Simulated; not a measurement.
Pb, 82 electrons, occupied as [Xe] 4f14 5d10 6s1.5 6p2 6d0.5 (fractional occupations, a model configuration). Calculated with a radial shooting solver on a logarithmic mesh with Libxc functionals: Dirac Kohn-Sham, LDA (Slater exchange, Perdew-Wang correlation), spin-unpolarised, spherical densities, point nucleus; open shells fill j = l - 1/2 first.

X-ray form factor f0, the Fourier transform of the density (f0(0) = 82):

sin(theta)/lambda (1/angstrom)  f0 (electrons)
0.05                                    80.379
0.1                                     77.447
0.15                                    73.610
0.2                                     69.523
0.25                                    65.508
0.3                                     61.691
0.4                                     54.807
0.5                                     48.965
0.6                                     44.060
0.8                                     36.291
1                                       30.226
1.25                                    24.306
1.5                                     20.065
2                                       15.332

The run behind this took 0.32 s of wall time on one thread of Arm Neoverse N1. The host was shared with other jobs.
